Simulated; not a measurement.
The numbers below are computed, except where a source is named.
Species: Cf50+. Configuration: [Kr] 4d10 4f2.

Code: a radial shooting solver on a logarithmic mesh with Libxc functionals. Model: scalar-relativistic Kohn-Sham, BLYP, spin-polarised, spherical densities, finite nucleus; open shells are filled with parallel spins first (spin-orbit coupling, left out, can overturn this in heavy ions); Fermi nuclear charge, rms radius 5.84 fm (estimated from 0.836 A^(1/3) + 0.57 fm).

Energy parts (Ry):
part                        energy
total                  -62447.6126
kinetic                 76157.5348
electron-nucleus      -151352.0368
Hartree                 13609.8367
exchange-correlation     -862.9473

Orbitals (lengths in bohr, moments of r in powers of bohr):
orbital,occ.,eigenvalue (Ry),<r>,<r^2>
1s down,1,-10134.77,0.01240,0.0002179
1s up,1,-10134.77,0.01240,0.0002179
2s up,1,-2084.485,0.05199,0.003227
2s down,1,-2084.474,0.05199,0.003227
2p up,3,-1724.364,0.04935,0.002990
2p down,3,-1724.353,0.04935,0.002990
3s up,1,-664.9428,0.1336,0.02046
3s down,1,-664.6506,0.1336,0.02045
3p up,3,-565.9282,0.1389,0.02240
3p down,3,-565.6109,0.1389,0.02238
3d up,5,-489.1738,0.1266,0.01867
3d down,5,-488.9273,0.1265,0.01865
4s up,1,-287.3891,0.2746,0.08493
4s down,1,-286.9860,0.2747,0.08501
4p up,3,-252.5333,0.2926,0.09700
4p down,3,-252.1683,0.2928,0.09710
4d up,5,-222.3652,0.2936,0.09868
4d down,5,-221.9980,0.2939,0.09882
4f up,2,-195.0454,0.2710,0.08322
4f down,0,-194.5937,0.2713,0.08339

The highest occupied level is 4f up at -2653.7 eV. Spin moment in Bohr magnetons: 2.

The run behind this took 0.2 s of wall time on one thread (processor not recorded).
